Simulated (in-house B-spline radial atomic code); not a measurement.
Successive ionisation energies of fermium; each step leads to the configuration of the next row (after the last: [Xe] 4f14 5d5). Dirac energy differences include first-order Breit, QED and recoil terms. NIST's values go from ground level to ground level; the uncertainty of those that are theory runs from under 0.1 % in few-electron ions to several per cent in heavy many-electron ones. Computed with a B-spline radial code for spherical atoms: Dirac-Hartree-Fock, average of the configuration, finite nuclei.

| ion | configuration | ionisation energy (eV) | tabulated value (eV) | tabulated kind | computed minus tabulated (eV) | highest orbital | largest mean radius (bohr) |
| --- | --- | --- | --- | --- | --- | --- | --- |
| Fm22+ | [Xe] 4f14 5d10 | 623.2 | 616 | tabulated theory | 7.2 | 5d5/2 | 0.69289 |
| Fm23+ | [Xe] 4f14 5d9 | ? | ? | tabulated theory | ? | ? | ? |
| Fm24+ | [Xe] 4f14 5d8 | ? | ? | tabulated theory | ? | ? | ? |
| Fm25+ | [Xe] 4f14 5d7 | 722.5 | 716 | tabulated theory | 6.5 | 5d5/2 | 0.6752 |
| Fm26+ | [Xe] 4f14 5d6 | 756.4 | 749 | tabulated theory | 7.4 | 5d5/2 | 0.66972 |

Question: Fill in the row of Fm23+.

Answer: ionisation energy (eV): 655.9; tabulated value (eV): 647; computed minus tabulated (eV): 8.9; highest orbital: 5d5/2; largest mean radius (bohr): 0.68657.

Question: Fill in the row of Fm24+.

Answer: ionisation energy (eV): 689.0; tabulated value (eV): 680; computed minus tabulated (eV): 9.0; highest orbital: 5d5/2; largest mean radius (bohr): 0.68081.

Where a p, d or f electron is removed, the computed value is a mean over both j, so it misses the tabulated one by a part of the spin-orbit splitting; averaging over terms and missing correlation add to the gap, relatively most at low charge.

Timing: 6 timed runs behind this took 0.77 to 2 s of wall time each (median 1.2 s), on one thread (processor not recorded).
